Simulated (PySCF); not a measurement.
# GaAt⁺ at UHF-CCSD(T)

Computed with UHF-CCSD(T); basis Ga def2-SVP, At def2-SVP with ECP60; scalar-relativistic core potentials; PySCF 2.14.

For GaAt⁺, the state is ²Π (doublet), unpaired electrons π ↑. The bond length is 3.234 Å, the harmonic wavenumber is 88.9 cm⁻¹ and the force constant is 0.242 mdyn/Å. The rotational constant Be is 0.03106 cm⁻¹ and the anharmonicity ωexe is 0.498 cm⁻¹. The vibration–rotation constant αe is 0.000197 cm⁻¹.

Correlated steps freeze 13 core orbitals. Spin–orbit coupling is left out, which matters for elements this heavy, above all for dissociation energies. The state is the lowest determinant that a PBE0 search found; another state may lie lower at other levels.
